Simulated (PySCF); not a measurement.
Structure from NMR data

The spectra below were simulated for a compound C7H6O2.

$^{1}$H NMR (400 MHz, computed): δ 8.18 (s, 1H), 6.75 (m, 1H), 6.46 (m, 1H), 2.95 (m, 1H), 2.90 (s, 1H), 2.75 (m, 1H).

$^{13}$C{$^{1}$H} NMR (computed): δ 164.4, 154.4, 138.3, 93.1, 80.4, 70.9, 39.9.

Computed data (PySCF): GFN2-xTB geometry, shielding tensors at PBE0/pcSseg-1 (GIAO). No solvent, one conformer, non-relativistic.

Shifts are taken against calculated references (same method and geometry level): $^{1}$H (σ = 31.72 ppm), $^{13}$C (σ = 186.93 ppm) against TMS.

Problem. Which of these isomers gave the spectra?
A. CC#CC1=COC=CO1
B. O=C(O)c1ccccc1
C. C#C[C@]1(C)C=C1OC=O
D. C#CC1=CC[C@H]1OC=O
E. C=C1C=CC=C1C(=O)O

Solution. D. 

The formula gives 5 degrees of unsaturation (1 ring in the answer). 7 carbon signals for 7 carbons: no two carbons are equivalent. Carbon types of the structure: 2 × C, 4 × CH, 1 × CH2, which accounts for all hydrogens. δC 164.4: ester carbonyl carbon; it is a carbonyl in resonance with an O or N lone pair, the region of acids, esters and amides. δC 154.4: alkene CH; an sp2 carbon of a C=C bond. δC 138.3: fully substituted alkene carbon; as expected for a trigonal carbon in a double bond. δC 93.1: terminal alkyne carbon; the triple bond shields along its axis, which puts it between sp3 and sp2 carbons. δC 70.9: allylic sp3 CH bonded to O; pulled downfield by the heteroatom.

The others: C=C1C=CC=C1C(=O)O would give 5 signals for carbon-bound and other non-exchanging H, not 6; O=C(O)c1ccccc1 would give 5 carbon signals, not 7; C#C[C@]1(C)C=C1OC=O would give 4 signals for carbon-bound and other non-exchanging H, not 6; CC#CC1=COC=CO1 would give 4 signals for carbon-bound and other non-exchanging H, not 6.

Shifts are as computed. Against solution values, carbons near 30 ppm lie about +3 ppm off and those near 130 ppm about +5 ppm. Of 1211 compounds with measured shifts, 218 miss one by over three times the rms of a fit or turn the order of signals round; such compounds aren't used in these exercises. No couplings were computed; multiplicities are counted from neighbouring protons, with m where these are inequivalent, close in shift, in a saturated or five-membered ring or joined by F or P, and br s for small geminal =CH2 splittings.

Timing: 5 timed runs behind this (PBE0/pcSseg-1 NMR shielding; inputs of 15 atoms) needed 22 to 48 s of wall time each (median 44 s), on one thread of Arm Neoverse N1 or Intel Xeon at 2.7 GHz (where recorded). Some hosts were shared with other jobs.
